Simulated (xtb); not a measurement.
C4CoO4, sextet, at a GFN2-xTB geometry of the parent state (such geometries of metal compounds can be far from the true shape) (a high-spin excited state: Co(CO)4 is a doublet in its ground state).

Input for xtb:
```
$ xtb mol.xyz --gfn 0 --chrg 0 --uhf 5 --json

# file mol.xyz
9

Co    -0.00000000     0.00000000    -0.00000000
O      1.34380130     1.24503415    -2.27102784
C      0.86099741     0.75018521    -1.36126207
O     -0.10742565    -1.32367666     2.59804143
C     -0.01698677    -0.80387044     1.58449758
O     -0.43982013    -2.49503246    -1.44735991
C     -0.31409387    -1.50642719    -0.88834170
O     -0.79655552     2.57367497     1.12034632
C     -0.52991678     1.56011242     0.66510619
```

What does this run give for the total energy, partial charges in atom order?


```json
{
  "total_energy": "-25.0164 Eh",
  "partial_charges_in_atom_order": "Co1 1.08, O2 -0.18, C3 -0.09, O4 -0.18, C5 -0.09, O6 -0.18, C7 -0.09, O8 -0.18, C9 -0.09"
}
```
